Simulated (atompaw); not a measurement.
# Building the PAW (atompaw) potential for Fe (LDA (PW92), scalar-relativistic).

Fe, PAW, made with atompaw 4.2.0.5 (LDA (PW92), scalar-relativistic). Core [Ne], reference 3s2 3p6 3d6 4s2 4p0. Waves: 3s (bound): rc 1.40 bohr; 4s (bound): rc 1.35 bohr; 3p (bound): rc 1.50 bohr; 4p (bound, empty): rc 1.50 bohr; 3d (bound): rc 1.50 bohr; 3d channel at 2 Ry: rc 1.50 bohr. Local part: troulliermartins scheme with l = 3 at -0.5 Ry, radius 1.40 bohr. Core correction: smooth core density matched at 1.20 bohr. Augmentation charge: besselshape compensation charge, radius 1.45 bohr; PAW radius 1.50 bohr; waves and projectors: custom polynom gramschmidtortho.

All-electron outer shells of the reference configuration (LDA (PW92), scalar-relativistic, ld1.x):

```tsv
shell	level (eV)	outermost node (bohr)	outermost maximum (bohr)
2s	-817.89	0.08	0.22
2p	-697.99	–	0.18
3s	-93.51	0.33	0.70
3p	-59.93	0.30	0.72
3d	-7.75	–	0.71
4s	-5.48	1.01	2.38
4p	-1.43	1.10	3.29
```

What the tests gave:

* Cutoffs needed: 60 Ry and 100 Ry (the cutoffs (Ry, on a coarse ladder) from which the occupation-weighted sum of valence levels, in a spherical-Bessel basis at the reference potential, stays within 10 and 1 mRy of its value at 400 Ry)
* Ghost test: no extra level below or beside the all-electron valence levels (s, p, d, f tested) (spherical-Bessel basis up to 400 Ry, 20 bohr box)
* Lowest eigenvalue of the overlap operator: 0.47 (s channel)
* Overlap eigenvalues printed by atompaw (projector basis): 0.91, 2.51, 3.27, 14, 56.4, 2.06e+05
* Share of each valence orbital outside the PAW sphere: 3s 3 %, 4s 94 %, 3p 5 %, 4p 98 %, 3d 22 %

Generation and tests took about 9.7 s on one core of a shared server CPU.
